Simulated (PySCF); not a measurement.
## Diatomics of At with group 12

PBE0 with double-zeta basis sets in PySCF, for the lowest determinant that a PBE0 search found; no spin–orbit coupling. De refers to high-spin ground-configuration atoms. A positive dipole means M(−)At(+).

```csv
M,basis,state (unpaired electrons),Re (Å),ωe (cm⁻¹),De (eV),μ (D)
Zn,def2-SVP,doublet (σ ↑),2.611,191,1.39,-2.86
Cd,def2-SVP,doublet (σ ↑),2.799,145,1.11,-2.78
Hg,def2-SVP,doublet (σ ↑),2.940,90.2,0.46,-2.07
```

The shortest bond is that of ZnAt (2.611 Å), the longest that of HgAt (2.940 Å). ZnAt is bound most strongly (1.39 eV) and HgAt least (0.46 eV).

Down a group the atoms grow and get heavier, so bonds lengthen and wavenumbers fall; this series shows no clear exception.

Weak bonds: HgAt. Basis-set superposition, not corrected here, can be much of De in a small basis, most of all at correlated wavefunction levels. Functionals without a dispersion term scatter widely for such bonds, and LDA overbinds them. Spin–orbit coupling is left out, which matters for elements this heavy, above all for dissociation energies. States were picked by a PBE0 search and need not be the measured ground states.
